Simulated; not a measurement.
C5H4Cl4Ti⁺, that is Ti(C5H4Cl)Cl3 with one electron fewer. Charge 1, multiplicity 2. Geometry r2SCAN-D4/def2-SVP, that of the neutral singlet; atoms count from 1.

```xyz
14

Ti    0.714    0.898   -0.485
C     0.378   -0.985    0.930
Cl    1.688   -1.578    1.863
C     0.063   -1.387   -0.396
C    -1.052   -0.617   -0.810
C    -1.420    0.249    0.258
C    -0.536    0.024    1.341
H     0.614   -2.119   -0.983
H    -1.513   -0.644   -1.797
H    -2.212    0.998    0.227
H    -0.515    0.546    2.296
Cl    1.627    2.190    1.059
Cl   -0.271    2.309   -1.873
Cl    2.435    0.116   -1.630
```

**Question.** Estimate the Mulliken populations from the PBE0/def2-TZVP orbitals of the program.

**Answer.** 
```json
{"atom": "Ti1", "charge (e)": "0.56", "spin (α − β)": "0.01", "d electrons": "2.41"}
{"atom": "C2", "charge (e)": "0.24", "spin (α − β)": "0.28", "d electrons": "–"}
{"atom": "Cl3", "charge (e)": "0.18", "spin (α − β)": "0.18", "d electrons": "–"}
{"atom": "C4", "charge (e)": "-0.18", "spin (α − β)": "-0.03", "d electrons": "–"}
{"atom": "C5", "charge (e)": "-0.03", "spin (α − β)": "0.17", "d electrons": "–"}
{"atom": "C6", "charge (e)": "-0.04", "spin (α − β)": "0.18", "d electrons": "–"}
{"atom": "C7", "charge (e)": "-0.17", "spin (α − β)": "-0.04", "d electrons": "–"}
{"atom": "H8", "charge (e)": "0.23", "spin (α − β)": "0.00", "d electrons": "–"}
{"atom": "H9", "charge (e)": "0.22", "spin (α − β)": "-0.01", "d electrons": "–"}
{"atom": "H10", "charge (e)": "0.22", "spin (α − β)": "-0.01", "d electrons": "–"}
{"atom": "H11", "charge (e)": "0.22", "spin (α − β)": "0.00", "d electrons": "–"}
{"atom": "Cl12", "charge (e)": "-0.16", "spin (α − β)": "0.04", "d electrons": "–"}
{"atom": "Cl13", "charge (e)": "-0.11", "spin (α − β)": "0.19", "d electrons": "–"}
{"atom": "Cl14", "charge (e)": "-0.16", "spin (α − β)": "0.04", "d electrons": "–"}
```
Mulliken values depend strongly on the basis.

**Question.** Where does the spin sit?

**Answer.** Summed by element: Ti 0.01, C 0.56, Cl 0.45, H -0.01, of 1 unpaired in all. Largest on single atoms: C2 0.28, Cl13 0.19, Cl3 0.18.

**Question.** And the Mayer bond orders between heavy atoms (over 0.3)?

**Answer.** Ti1–C4 0.35 (2.38 Å); Ti1–C7 0.35 (2.38 Å); Ti1–Cl12 1.29 (2.21 Å); Ti1–Cl13 1.26 (2.21 Å); Ti1–Cl14 1.29 (2.21 Å); C2–Cl3 1.35 (1.71 Å); C2–C4 1.11 (1.42 Å); C2–C7 1.11 (1.42 Å); C4–C5 1.34 (1.42 Å); C5–C6 1.09 (1.42 Å); C6–C7 1.34 (1.42 Å).
